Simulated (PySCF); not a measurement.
Predicted microwave data (PBE0/pcSseg-1 in PySCF (dipole) on a GFN2-xTB geometry, gas phase) for one isomer of C5H10O2Si2:

```
Rotational constants : A = 1540, B = 739.8, C = 522.7 MHz
Dipole components    : |μa| = 2.03 D, |μb| = 2.72 D, |μc| = 1.40 D
Inertial defect      : -44.43 u·Å²
κ                    : -0.57
```

Task: Which candidate fits, each taken in the one conformer that was computed?
A. `[O:1]=[CH:2][C:3]1=[C:4]([CH2:5][CH2:6][OH:7])[SiH2:8][SiH2:9]1` with O1–C2–C3–C4 -178°, C3–C4–C5–C6 -121°, C4–C5–C6–O7 179°, C5–C6–O7–H 60°
B. `[CH2:1]=[C:2]([CH3:3])[Si@@H:4]1[CH2:5][SiH2:6][C:7](=[O:8])[O:9]1` with C1–C2–Si4–C5 103°
C. `[CH2:1]=[C:2]1[SiH2:3][O:4][SiH2:5][CH:6]=[CH:7][C@H:8]1[OH:9]` with C7–C8–O9–H 171°, C1–C2–Si3–O4 161°, C2–Si3–O4–Si5 -27°, Si3–O4–Si5–C6 3°, O4–Si5–C6–C7 37°
D. `[O:1]=[C:2]([OH:3])[C:4]1=[C:5]([CH2:6][SiH3:7])[CH2:8][SiH2:9]1` with O1–C2–O3–H 0°, O1–C2–C4–C5 6°, C4–C5–C6–Si7 -86°
E. `[CH2:1]=[CH:2][Si@H:3]([CH:4]=[O:5])[C:6](=[CH2:7])[O:8][SiH3:9]` with C1–C2–Si3–C4 -127°, C2–Si3–C4–O5 123°, C2–Si3–C6–C7 -112°, Si3–C6–O8–Si9 179°

Result: A. It is O=CC1=C(CCO)[SiH2][SiH2]1, an asymmetric top, point group C1. The candidates at the same level (rigid rotor, commonest isotopes):

| SMILES | A (MHz) | B (MHz) | C (MHz) | μa (D) | μb (D) | μc (D) | Δ (u·Å²) | point group | rotor |
| --- | --- | --- | --- | --- | --- | --- | --- | --- | --- |
| C=C1[SiH2]O[SiH2]C=C[C@H]1O | 1638 | 1088 | 742.7 | 0.91 | 0.55 | 0.15 | -92.64 | C1 | asymmetric top |
| O=C(O)C1=C(C[SiH3])C[SiH2]1 | 1400 | 956.0 | 629.3 | 0.09 | 1.54 | 0.12 | -86.56 | C1 | asymmetric top |
| O=CC1=C(CCO)[SiH2][SiH2]1 | 1540 | 739.8 | 522.7 | 2.03 | 2.72 | 1.40 | -44.43 | C1 | asymmetric top |
| C=C[Si@H](C=O)C(=C)O[SiH3] | 1381 | 702.1 | 586.4 | 1.69 | 2.75 | 0.41 | -223.81 | C1 | asymmetric top |
| C=C(C)[Si@@H]1C[SiH2]C(=O)O1 | 2089 | 789.8 | 659.9 | 2.88 | 3.84 | 0.59 | -115.93 | C1 | asymmetric top |

`O=C(O)C1=C(C[SiH3])C[SiH2]1` has B 29 % too high; `C=C1[SiH2]O[SiH2]C=C[C@H]1O` has B 47 % too high; `C=C[Si@H](C=O)C(=C)O[SiH3]` has C 12 % too high; `C=C(C)[Si@@H]1C[SiH2]C(=O)O1` has A 36 % too high. No structure here is proved a minimum.

Time and hardware: 5 timed runs behind this (PBE0/pcSseg-1 NMR shielding; inputs of 19 atoms) took 48 s to 2.1 min of wall time each (median 96 s), on one thread of various Arm Neoverse and Intel Xeon processors. The hosts were shared with other jobs, which can slow a run.
